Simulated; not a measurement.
Input:

Input:
```yaml
crystal:
  periodic: [false, false, false]
  atoms:
    - {symbol: F, position_ang: [-1.12968485, -0.21998396, 0.01408414]}
    - {symbol: C, position_ang: [-0.02344835, 0.49606341, 0.02044072]}
    - {symbol: F, position_ang: [1.14531708, -0.11072499, -0.02771129]}
basis:
  gaussian:
    orbitals: def2-TZVPD
hamiltonian:
  xc: {name: r2SCAN}
magnetization: {spin_polarized: true, initial_magnetization: 2}
output: {forces: true}
```

Task: Which total energy does the run end on?

Result: -237.63096 Eh (r2SCAN/def2-TZVPD, unrestricted). This is triplet CF2 (⟨S²⟩ = 2.005), an excited state; the molecule's ground state is a singlet. The basis has 117 functions.
